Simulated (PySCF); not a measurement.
## Excitation energy of Rn⁺ by level of theory

Rn⁺ [Xe] 4f14 5d10 6s2 6p5 (2P) → Rn⁺ [Xe] 4f14 5d10 6s2 6p4 6d1 (high-spin determinant), as a difference of total energies. Calculation: PySCF 2.14, in aug-cc-pwCVTZ-DK3; scalar relativity by spin-free X2C-1e. Correlated levels: valence: [Xe] 4f14 5d10 frozen; valence and next inner shell: [Kr] 4d10 4f14 frozen. The calculations carry no spin-orbit coupling.

```
                                method  excitation energy (cm⁻¹)
                                   UHF                     88040
                                   LDA                     92702
                                   PBE                     89862
                                  PBE0                     90919
                                r2SCAN                     91225
                         MP2 (valence)                     91786
                     SCS-MP2 (valence)                     92643
    MP2 (valence and next inner shell)                     94093
SCS-MP2 (valence and next inner shell)                     94228
```

Spin-orbit coupling is strong in these open shells (close to jj coupling). The scalar numbers leave it out and a first-order estimate fails, so it can dominate the gap to the real levels.

The promoted electron is Rydberg-like, and one or two diffuse shells describe it only roughly, which tends to raise the upper state.

One determinant can mix LS terms or lose the atom's symmetry, so its energy needn't be that of a pure term.
